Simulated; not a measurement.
Results of a calculation; reference values are marked as such.
Species: Es. Configuration: [Rn] 5f11 7s2. Code: a radial shooting solver on a logarithmic mesh with Libxc functionals. Model: Dirac Kohn-Sham, LDA (Slater exchange, Perdew-Wang correlation), spin-unpolarised, spherical densities, finite nucleus; open shells are shared between the two j in proportion to 2j + 1; Fermi nuclear charge, rms radius 5.85 fm (estimated from 0.836 A^(1/3) + 0.57 fm).

Spin-orbit splittings of the eigenvalues, e(l+1/2) - e(l-1/2), with zeta = 2 splitting/(2l+1) and mean radii in bohr:

| shell | occ. | splitting (eV) | zeta (eV) | <r> j=l-1/2 | <r> j=l+1/2 |
|---|---|---|---|---|---|
| 2p | 6 | 5543 | 3695 | 0.04026 | 0.05149 |
| 3p | 6 | 1301 | 867.6 | 0.1229 | 0.1430 |
| 3d | 10 | 252.2 | 100.9 | 0.1227 | 0.1285 |
| 4p | 6 | 351.9 | 234.6 | 0.2809 | 0.3196 |
| 4d | 10 | 62.85 | 25.14 | 0.3134 | 0.3245 |
| 4f | 14 | 17.35 | 4.957 | 0.3076 | 0.3130 |
| 5p | 6 | 90.90 | 60.60 | 0.5958 | 0.6774 |
| 5d | 10 | 13.47 | 5.389 | 0.7424 | 0.7706 |
| 5f | 11 | 1.786 | 0.5103 | 1.141 | 1.194 |
| 6p | 6 | 13.81 | 9.207 | 1.430 | 1.721 |
| 6d | 0 | 0.4125 | 0.1650 | 3.572 | 4.082 |
| 7p | 0 | 0.6258 | 0.4172 | 5.292 | 6.494 |

The calculation behind this took 0.31 s (wall time) on one thread (processor not recorded).
